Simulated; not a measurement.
Results of a calculation; reference values are marked as such.
Isoelectronic series with 16 electrons, each ion in its NIST ground configuration. Code: a radial shooting solver on a logarithmic mesh with Libxc functionals. Model: scalar-relativistic Kohn-Sham, SCAN, spin-polarised, spherical densities, finite nucleus; open shells are filled with parallel spins first (spin-orbit coupling, left out, can overturn this in heavy ions); meta-GGA in the generalised Kohn-Sham scheme; Fermi nuclear charge, rms radius of each element as measured or else 0.836 A^(1/3) + 0.57 fm. Total energies (hartree) and mean radii <r> (bohr):

ion,configuration,E (hartree),3p down,3p up
Re59+,[Ne] 3s2 3p4,-12884.3534,0.1804,0.1803
Pt62+,[Ne] 3s2 3p4,-14072.0851,0.1720,0.1718
Tl65+,[Ne] 3s2 3p4,-15326.0262,0.1642,0.1641
Po68+,[Ne] 3s2 3p4,-16649.0425,0.1570,0.1569
Fr71+,[Ne] 3s2 3p4,-18044.3608,0.1504,0.1503
Th74+,[Ne] 3s2 3p4,-19515.8907,0.1442,0.1441
Np77+,[Ne] 3s2 3p4,-21068.3526,0.1384,0.1383
Cm80+,[Ne] 3s2 3p4,-22705.5469,0.1330,0.1330
Es83+,[Ne] 3s2 3p4,-24433.6231,0.1280,0.1279
No86+,[Ne] 3s2 3p4,-26258.5406,0.1232,0.1232
Db89+,[Ne] 3s2 3p4,-28187.3962,0.1188,0.1187
Hs92+,[Ne] 3s2 3p4,-30229.6436,0.1146,0.1145

Timing: 12 timed runs behind this took 0.1 to 0.12 s of wall time each (median 0.11 s), on one thread (processor not recorded).
